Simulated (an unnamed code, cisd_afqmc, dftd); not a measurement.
Reaction: HBN (SMILES B=[N], doublet) → BNH (SMILES [B]=N, doublet)
Each species at its own B3LYP-D3(BJ)/def2-TZVP minimum (unnamed code).

Property: isomerisation energy (enthalpy at 298 K, B3LYP-D3(BJ) rigid-rotor harmonic-oscillator terms), in kJ/mol. Open shells are spin-unrestricted; no spin-orbit coupling. Correlated methods leave the cores frozen. Rows without X2C or -DK are non-relativistic. AFQMC is phaseless with a CISD trial state; ± is one standard error, without the phaseless bias. Outlying blocks are dropped, and bars are widened where a walk drifts. Over all cases where full CI ran beside it in this data, AFQMC minus full CI had a median of +0.1 mEh and passed +0.4 mEh in a tenth of the cases. CBS(X,Y): correlation extrapolated as X^-3, Hartree-Fock from the larger set (Q,5: extrapolated as (X+1)exp(-9√X)). A bracket is a step between two methods taken in the basis named. Functionals run without relativity, which enters their misses. '+ core + X2C': CCSD(T) terms for core correlation (cc-pwCVTZ) and scalar relativity (cc-pVTZ-DK). The UHF reference of HBN (B=[N], doublet) is spin-contaminated (<S^2> up to 0.03 over the pure value in the sets run). The UHF reference of BNH ([B]=N, doublet) is spin-contaminated (<S^2> up to 0.10 over the pure value in the sets run).

```
level                                                                                                               program  isomerisation energy (kJ/mol)  difference against the last row
------------------------------------------------------------------------------------------------------  -------------------  -----------------------------  -------------------------------
r2SCANh-D4/def2-TZVPD                                                                                       unnamed + dftd4                          -78.9                              0.7
wB97X-V/def2-TZVPD                                                                                                  unnamed                          -57.9                             21.7
CCSD/cc-pVTZ                                                                                                        unnamed                          -68.4                             11.2
CCSD(T)/cc-pVDZ                                                                                                     unnamed                          -62.5                             17.1
CCSDT(Q)/cc-pVDZ                                                                                                    unnamed                          -62.8                             16.8
CCSDTQ/cc-pVDZ                                                                                                      unnamed                          -62.5                             17.1
CCSD(T)/CBS(cc-pVQZ,cc-pV5Z) + [AFQMC/CISD - CCSD(T)]/cc-pVDZ + core + X2C                             unnamed + cisd_afqmc                    -80.7 ± 2.7                             -1.1
CCSD(T)/CBS(cc-pVQZ,cc-pV5Z) + [CCSDT(Q) - CCSD(T)]/cc-pVQZ + [CCSDTQ - CCSDT(Q)]/cc-pVDZ + core + X2C              unnamed                          -79.6                              0.0
```
